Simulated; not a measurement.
Tb+, 64 electrons, occupied as [Xe] 4f9 6s1 (the NIST ground configuration). All-electron calculation, scalar-relativistic Kohn-Sham, r2SCAN, spin-polarised, spherical densities, finite nucleus; open shells are filled with parallel spins first (spin-orbit coupling, left out, can overturn this in heavy ions); meta-GGA in the generalised Kohn-Sham scheme; Fermi nuclear charge, rms radius 5.06 fm. Program: a radial shooting solver on a logarithmic mesh with Libxc functionals.

Unscreened Slater integrals over Kohn-Sham orbitals (hartree). They are taken over the spin-up orbitals.

integral,value
"F0(6s,6s)",0.24020
"F0(6s,4f)",0.31047
"G3(6s,4f)",0.011334
"F0(6s,5p)",0.29759
"G1(6s,5p)",0.022145
"F0(6s,5s)",0.30208
"G0(6s,5s)",0.011641
"F0(4f,4f)",1.0772
"F2(4f,4f)",0.49884
"F4(4f,4f)",0.31056
"F6(4f,4f)",0.22277
"F0(4f,5p)",0.69182
"F2(4f,5p)",0.24061
"G2(4f,5p)",0.13251
"G4(4f,5p)",0.10027
"F0(4f,5s)",0.78198
"G3(4f,5s)",0.15308
"F0(5p,5p)",0.58034
"F2(5p,5p)",0.31132
"F0(5p,5s)",0.62386
"G1(5p,5s)",0.41511
"F0(5s,5s)",0.68141

Derived for the open shells (J is the average intra-shell exchange parameter used in DFT+U). 4f: F4/F2 = 0.623, F6/F2 = 0.447, J = (286 F2 + 195 F4 + 250 F6)/6435 = 0.04024 hartree.

The calculation behind this needed 0.27 s (wall time) on one thread (processor not recorded).
